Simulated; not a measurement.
Input (wB97X/def2-TZVPD):

Input:
```yaml
crystal:
  periodic: [false, false, false]
  atoms:
    - {symbol: Pb, position_ang: [-0.00000000, -0.00000000, -1.11148383]}
    - {symbol: I, position_ang: [0.00000000, 0.00000000, 1.71965423]}
basis:
  gaussian:
    orbitals: def2-TZVPD
hamiltonian:
  xc: {name: wB97X}
magnetization: {spin_polarized: true, initial_magnetization: 1}
```

Output:

```
WARN dft: RAYON_NUM_THREADS=1 ignored (pool sized by the plan → 1); use --threads N
Functional definition: wB97X
integrals: 0.06 GiB planned
907 factors; their error is unknown
integrals: 0.09 GiB planned
261 factors; integrals over basis functions are off by at most 3.8e-5 eV
mean field: 0.76 GiB planned
mean field evaluation 1: about -13351.9230 eV, gradient 7.9e0 eV
mean field evaluation 2: about -13352.2929 eV, gradient 8.0e0 eV
mean field evaluation 4: about -13352.6029 eV, gradient 3.5e-1 eV
mean field evaluation 8: about -13352.7551 eV, gradient 2.8e-1 eV
mean field evaluation 16: about -13352.7554 eV, gradient 5.7e-4 eV
mean field -13352.75535036 eV, -490.7047083029 hartree, gradient 5.4e-5 eV, S^2 0.752133; 0 other end points of the search recorded, 0 dependent functions left out
reference -13352.75533047 eV, -490.7047075722 hartree; 24, 23 occupied and 91, 92 virtual orbitals, 907 factors
Total energy: -13352.75533047 eV, -490.7047075722 hartree
```
